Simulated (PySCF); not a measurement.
Heteroatom series: thiophene-heterole dimer. Gas-phase values, no solvent. One relaxed conformer stands for each flexible species; it need not be the lowest. Strings in code marks are SMILES.

Level of theory: ωB97X-D3(BJ)/def2-TZVP // PBE0-D3(BJ)/def2-SVP run with PySCF. All candidates: neutral, multiplicity 1. Delta-SCF ions had no search for a lower state. Excitations are Tamm–Dancoff values on a coarser integration grid. The basis has no diffuse functions, so Rydberg states are missing or too high.

The vertical ionisation energy (Delta-SCF) is 7.56 eV and the S1 excitation (TDA) is 3.93 eV. The hole reorganisation energy (four-point) is 0.500 eV.

Question: Identify which member has these values.
A) `C1=[CH][GeH2][C](c2cccs2)=C1` (Ge–C–C–S torsion 180°)
B) `C1=CCC(c2cccs2)=C1` (C–C–C–S torsion 0°)
C) `c1csc(-c2ccc[se]2)c1` (S–C–C–Se torsion 180°)
D) `B1C=CC=C1c1cccs1` (C–C–C–S torsion 0°)

Answer: A, `C1=[CH][GeH2][C](c2cccs2)=C1` (Ge–C–C–S torsion 180°). The others give `c1csc(-c2ccc[se]2)c1` (S–C–C–Se torsion 180°): 7.66 eV, 4.31 eV, 0.440 eV; `B1C=CC=C1c1cccs1` (C–C–C–S torsion 0°): 7.52 eV, 2.23 eV, 0.564 eV; `C1=CCC(c2cccs2)=C1` (C–C–C–S torsion 0°): 7.40 eV, 4.19 eV, 0.442 eV
